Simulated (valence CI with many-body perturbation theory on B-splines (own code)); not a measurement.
Th⁷⁷⁺: calculated level list

Calculated by configuration interaction combined with many-body perturbation theory (CI+MBPT): three valence electrons over a frozen Dirac-Fock core [Ne], a basis of 11 s, 11 p, 10 d, 8 f, 5 g, 2 h functions for each j, with the one-electron correlation potential Σ1, the two-electron term Σ2, the three-electron term Σ3, Breit, model QED; selected CI, second order for the rest, scaled by the run's own slope (own B-spline code, finite nucleus).

The last digits are not significant, and no measured levels were compared; by estimate large intervals hold to a few tenths of a per cent, small ones and those within an open d or f shell to about a per cent.

Levels 91 to 135 of 156, with energies above the lowest level, (3s^2 3p1/2) J=1/2. "Leading %" is the weight of the configuration and term that name the level; weights of strongly mixed levels are sums over their largest components and can fall short. In the jj column 3d3/2^4 stands for four electrons in 3d with j = 3/2. Lifetimes count E1, E2, E3, M1 and M2 decay at the calculated energies, and are blank where another channel may lead or the interval is too uncertain; long ones can be off by a factor of two.

```
No.  Configuration  Term     J  E (× 10³ cm⁻¹)  Leading %      g  Lifetime                 Leading jj
 91         3p2 3d    2F   5/2           28936         28  1.139   30.6 fs       3p3/2^2 3d3/2 (98 %)
 92         3p2 3d    4P   1/2           28950         50  1.739   29.5 fs       3p3/2^2 3d3/2 (99 %)
 93         3p2 3d    2F   7/2           28954         42  1.085   31.6 fs      3p3/2^2 3d3/2 (100 %)
 94         3p2 3d    2D   3/2           29168         70  0.830   31.0 fs       3p3/2^2 3d3/2 (99 %)
 95         3p2 3d    2F   7/2           30359         51  1.231   42.5 fs      3p3/2^2 3d5/2 (100 %)
 96         3p2 3d    4F   9/2           30361         65  1.235   43.8 fs      3p3/2^2 3d5/2 (100 %)
 97         3p2 3d    2P   1/2           30496         62  1.107   40.2 fs       3p3/2^2 3d5/2 (99 %)
 98         3p2 3d    2D   5/2           30682         74  1.191   42.2 fs      3p3/2^2 3d5/2 (100 %)
 99         3p2 3d    2P   3/2           30776         46  1.194   39.4 fs       3p3/2^2 3d5/2 (99 %)
100         3p2 3d    2D   5/2           30813         52  1.184   40.1 fs       3p3/2^2 3d5/2 (98 %)
101         3p 3d2   4F°   3/2           31019         30  0.885   32.4 fs      3p3/2 3d3/2^2 (100 %)
102         3p 3d2   4F°   5/2           31094         33  0.969   33.6 fs       3p3/2 3d3/2^2 (99 %)
103         3p 3d2   2G°   7/2           31099         35  1.019   34.6 fs       3p3/2 3d3/2^2 (99 %)
104         3p 3d2   4D°   1/2           31104         71  0.228   32.2 fs      3p3/2 3d3/2^2 (100 %)
105         3p 3d2   2P°   3/2           31380         37  1.330   32.6 fs       3p3/2 3d3/2^2 (98 %)
106         3p 3d2   4G°   9/2           32470         59  1.157   49.9 fs  3p3/2 3d3/2 3d5/2 (100 %)
107         3p 3d2   4F°   7/2           32530         32  1.192   47.7 fs  3p3/2 3d3/2 3d5/2 (100 %)
108         3p 3d2   2H°  11/2           32645         70  1.125   54.1 fs   3p3/2 3d3/2 3d5/2 (99 %)
109         3p 3d2   4P°   5/2           32661         49  1.400   46.8 fs  3p3/2 3d3/2 3d5/2 (100 %)
110         3p 3d2   4D°   3/2           32669         45  1.087   45.3 fs   3p3/2 3d3/2 3d5/2 (99 %)
111         3p 3d2   2S°   1/2           32670         42  1.615   45.0 fs  3p3/2 3d3/2 3d5/2 (100 %)
112         3p 3d2   4D°   5/2           32673         44  1.073   46.5 fs  3p3/2 3d3/2 3d5/2 (100 %)
113         3p 3d2   2G°   7/2           32727         40  1.089   48.8 fs  3p3/2 3d3/2 3d5/2 (100 %)
114         3p 3d2   2G°   7/2           32849         39  1.108   46.8 fs   3p3/2 3d3/2 3d5/2 (98 %)
115         3p 3d2   2D°   5/2           32865         50  1.168   45.4 fs   3p3/2 3d3/2 3d5/2 (98 %)
116         3p 3d2   2G°   9/2           32905         72  1.066   48.8 fs  3p3/2 3d3/2 3d5/2 (100 %)
117         3p 3d2   2P°   3/2           32906         36  1.274   44.1 fs   3p3/2 3d3/2 3d5/2 (99 %)
118         3p 3d2   2D°   3/2           33003         55  1.072   45.4 fs   3p3/2 3d3/2 3d5/2 (99 %)
119         3p 3d2   2F°   5/2           33057         71  0.938   45.7 fs   3p3/2 3d3/2 3d5/2 (99 %)
120         3p 3d2   2P°   1/2           33104         75  0.672   44.9 fs   3p3/2 3d3/2 3d5/2 (99 %)
121            3d3    2D   3/2           33366         43  0.744   35.2 fs            3d3/2^3 (100 %)
122         3p 3d2   4G°  11/2           34087         70  1.199   90.0 fs       3p3/2 3d5/2^2 (99 %)
123         3p 3d2   2D°   5/2           34212         50  1.206   80.4 fs       3p3/2 3d5/2^2 (99 %)
124         3p 3d2   2F°   7/2           34232         50  1.219   83.8 fs       3p3/2 3d5/2^2 (99 %)
125         3p 3d2   4F°   9/2           34264         54  1.201   80.1 fs      3p3/2 3d5/2^2 (100 %)
126         3p 3d2   2P°   1/2           34425         66  0.962   74.7 fs       3p3/2 3d5/2^2 (99 %)
127         3p 3d2   2F°   7/2           34574         52  1.164   73.7 fs       3p3/2 3d5/2^2 (99 %)
128         3p 3d2   2D°   5/2           34610         60  1.148   72.5 fs      3p3/2 3d5/2^2 (100 %)
129         3p 3d2   2P°   3/2           34611         67  1.270   78.3 fs      3p3/2 3d5/2^2 (100 %)
130         3p 3d2   2P°   3/2           34755         50  1.246   71.5 fs       3p3/2 3d5/2^2 (98 %)
131            3d3    4F   5/2           34884         78  1.049   51.5 fs      3d3/2^2 3d5/2 (100 %)
132            3d3    4P   3/2           34955         38  1.141   50.4 fs      3d3/2^2 3d5/2 (100 %)
133            3d3    2H   9/2           34969         50  1.011   55.6 fs      3d3/2^2 3d5/2 (100 %)
134            3d3    2G   7/2           34990         51  1.017   53.4 fs       3d3/2^2 3d5/2 (99 %)
135            3d3    4P   1/2           35019         55  1.760   49.7 fs      3d3/2^2 3d5/2 (100 %)
```

Where two levels of one J and parity lie close, their mixing, g and order are uncertain.

Timing: a run of the calculation behind this took 54 s on one thread of Arm Neoverse V2. The host was shared with other jobs.
